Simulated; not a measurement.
Values are calculated unless marked as measured or tabulated.
All-electron atom: Rn in [Rn]. Code: a radial shooting solver on a logarithmic mesh with Libxc functionals. Model: scalar-relativistic Kohn-Sham, exchange-only r2SCAN, spin-polarised, spherical densities, finite nucleus; meta-GGA in the generalised Kohn-Sham scheme; Fermi nuclear charge, rms radius 5.6915 fm.

Unscreened Slater integrals over Kohn-Sham orbitals (eV). They are taken over the spin-up orbitals.

| integral | value |
|---|---|
| F0(6p,6p) | 9.8918 |
| F2(6p,6p) | 5.2927 |
| F0(6p,6s) | 11.060 |
| G1(6p,6s) | 6.7298 |
| F0(6p,5d) | 12.352 |
| F2(6p,5d) | 3.7216 |
| G1(6p,5d) | 1.2206 |
| G3(6p,5d) | 1.0862 |
| F0(6p,5p) | 12.617 |
| F2(6p,5p) | 2.9757 |
| G0(6p,5p) | 0.48511 |
| G2(6p,5p) | 0.65933 |
| F0(6s,6s) | 12.921 |
| F0(6s,5d) | 15.429 |
| G2(6s,5d) | 2.7871 |
| F0(6s,5p) | 15.941 |
| G1(6s,5p) | 1.2310 |
| F0(5d,5d) | 22.787 |
| F2(5d,5d) | 12.016 |
| F4(5d,5d) | 8.1043 |
| F0(5d,5p) | 24.959 |
| F2(5d,5p) | 12.880 |
| G1(5d,5p) | 15.906 |
| G3(5d,5p) | 9.9720 |
| F0(5p,5p) | 28.029 |
| F2(5p,5p) | 15.162 |

Cost: the run behind this needed 0.24 s of wall time on one thread (processor not recorded).
